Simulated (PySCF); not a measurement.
**Me2Al(BH4)**

Geometry:
```
atom   x (Å)   y (Å)   z (Å)
 Al1  -0.157  -0.003   0.007
  C2  -0.479   1.946   0.194
  C3  -1.606  -1.361  -0.038
  H4   1.155  -0.457  -1.116
  B5   2.003  -0.547  -0.151
  H6   1.261  -0.609   0.901
  H7   0.009   2.535  -0.590
  H8  -1.546   2.196   0.155
  H9  -0.103   2.346   1.144
 H10  -2.256  -1.270  -0.916
 H11  -1.204  -2.382  -0.058
 H12  -2.273  -1.308   0.831
 H13   2.594  -1.558  -0.257
 H14   2.602   0.472  -0.104
```

The calculation used GIAO OLYP/def2-SVP magnetisability, rotational g tensor and spin-rotation constants, non-relativistic, gas phase (PySCF 2.14.0). Geometry: GFN2-xTB.

(1) Give the nuclear spin-rotation constants along the inertial axes (H = +C I·J) beside the isotropic shieldings.

## Answers

(1) Rotational constants 4.8304, 4.3788, 2.4094 GHz. A star marks the isotopologue with that one atom substituted, in its own axes.
```
atom  isotope  Caa (kHz)  Cbb (kHz)  Ccc (kHz)  mean (kHz)  σ (ppm)
 Al1     27Al      3.136      2.783      1.478       2.466    390.6
  H4       1H     -0.329     -0.467     -0.127      -0.307     31.9
  B5      11B      0.739      0.649      0.254       0.547    133.5
  H6       1H     -0.328     -0.469     -0.126      -0.308     31.9
  H7       1H     -0.354     -0.428     -0.123      -0.302     31.8
  H8       1H     -0.193     -0.288     -0.286      -0.256     31.9
  H9       1H     -0.476     -0.414     -0.072      -0.321     31.8
 H10       1H     -0.355     -0.510     -0.083      -0.316     31.8
 H11       1H     -0.530      0.029     -0.283      -0.262     31.7
 H12       1H     -0.320     -0.469     -0.123      -0.304     31.8
 H13       1H     -0.438      0.156     -0.247      -0.176     29.1
 H14       1H     -0.030     -0.231     -0.252      -0.171     29.6
  C2     13C*      0.436      0.430      0.221       0.362    199.5
```
For the geometry as given, no vibrational averaging.

The PySCF run behind this (14 atoms in its input) needed 11 s of wall time on one thread of Arm Neoverse V1, with a peak memory of 0.4 GiB. The host was shared, so the time is rough.
